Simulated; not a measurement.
Neutral hydrogen, configuration 1s1. Method: non-relativistic Kohn-Sham, LDA (Slater exchange, VWN5 correlation), spin-polarised, spherical densities, point nucleus; open shells are filled with parallel spins first; computed with a radial shooting solver on a logarithmic mesh with Libxc functionals.

Normalised radial functions P(r) = r R(r), r in bohr:

```
   r/bohr * 1s up (the largest magnitude, 0.714, reaches the edge; | marks zero)
  0.05023 |      *
  0.05848 |       *
  0.06808 |         *
  0.07925 |          *
    0.093 |            *
   0.1083 |              *
    0.126 |                *
   0.1467 |                  *
   0.1708 |                     *
   0.1989 |                       *
   0.2315 |                           *
   0.2717 |                              *
   0.3163 |                                  *
   0.3682 |                                     *
   0.4286 |                                         *
    0.499 |                                            *
   0.5809 |                                                *
   0.6763 |                                                  *
   0.7936 |                                                     *
   0.9239 |                                                      *
    1.076 |                                                      *
    1.252 |                                                     *
    1.458 |                                                  *
    1.697 |                                               *
    1.976 |                                         *
    2.318 |                                   *
    2.699 |                            *
    3.142 |                      *
    3.658 |                *
    4.258 |          *
    4.957 |      *
    5.771 |   *
```

1s up: eigenvalue -7.319 eV, 0 radial nodes, <r> = 1.58 bohr, 90 % of the charge inside 2.84 bohr.

Time and hardware: the run behind this took 0.01 s of wall time on one thread (processor not recorded).
